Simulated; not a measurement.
Values are calculated unless marked as measured or tabulated.
Q: Species: the lawrencium ion Lr98+. Configuration: [He] 2s2 2p1. Code: a radial shooting solver on a logarithmic mesh with Libxc functionals. Model: Dirac Kohn-Sham, PBE, spin-unpolarised, spherical densities, finite nucleus; open shells fill j = l - 1/2 first; Fermi nuclear charge, rms radius 5.95 fm (estimated from 0.836 A^(1/3) + 0.57 fm). Some entries of the table are withheld. Estimate them.

orbital  occ.  eigenvalue (hartree)  r(max) (bohr)  <r^2> (bohr^2)
1s1/2       2             -6160.883       0.006486       0.0001859
2s1/2       2             -1563.329        0.03971             (1)
2p1/2       1                   (2)            (3)        0.001668
2p3/2       0                   (4)            (5)        0.002691

A: 
(1) 2s1/2 <r^2> (bohr^2): 0.002541
(2) 2p1/2 eigenvalue (hartree): -1548.285
(3) 2p1/2 r(max) (bohr): 0.02699
(4) 2p3/2 eigenvalue (hartree): -1276.636
(5) 2p3/2 r(max) (bohr): 0.03702

Cost: the run behind this needed 0.03 s on one thread (processor not recorded).
